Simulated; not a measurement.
Cost and result up the ladder for AlH2(iPr) (C3H9Al) (13 atoms). The state is a singlet with charge 0. Geometry: B3LYP-D4/def2-SVP.

```xyz
13

Al    1.112    0.210    1.541
C    -0.125    0.349    0.002
C    -1.382   -0.528    0.129
C     0.561    0.164   -1.363
H     2.638    0.633    1.381
H     0.582   -0.267    2.964
H    -0.456    1.410    0.060
H    -1.913   -0.364    1.081
H    -1.134   -1.603    0.079
H    -2.101   -0.331   -0.687
H    -0.133    0.371   -2.199
H     1.432    0.827   -1.488
H     0.919   -0.872   -1.501
```

The program on 2 threads of Intel Xeon Platinum 8375C on a shared host. Times are rough, and most runs start from the orbitals of an earlier one. ωB97M-V/def2-TZVP serves as the yardstick here, not as an exact answer. Differences are given only for rows in sets of like size (and for xTB, whose basis is part of the method), since another set adds its own error. Binding counts from free atoms at the same level (Al doublet, C triplet, H doublet; other spins of the atoms weren't run), without zero-point energy or a counterpoise term.

Correlated methods freeze 8 core orbitals. Another isomer (singlet) lies 1.17 eV lower at PBE0-D4/def2-TZVP; other spin states weren't run for this one.

Correlated methods converge slowly with the basis.

```tsv
level	functions	wall time	binding energy per atom (eV)	difference from ωB97M-V/def2-TZVP (eV)
HF/def2-TZVP	184	1.5 s	2.80	-0.87
PBE-D4/def2-SVP	105	1.7 s	3.72	–
PBE0-D4/def2-SVP	105	1.8 s	3.70	–
revPBE-D4/def2-TZVP	184	2.4 s	3.63	-0.04
PBE0-D4/def2-TZVP	184	3.7 s	3.67	0.00
PBE-D4/def2-TZVP (with forces)	184	3.7 s	3.70	0.02
r2SCAN-D4/def2-TZVP	184	4.2 s	3.67	0.00
ωB97M-V/def2-TZVP	184	8.5 s	3.67	0.00
CCSD(T)/def2-TZVP	184	36 s	3.55	-0.13
```
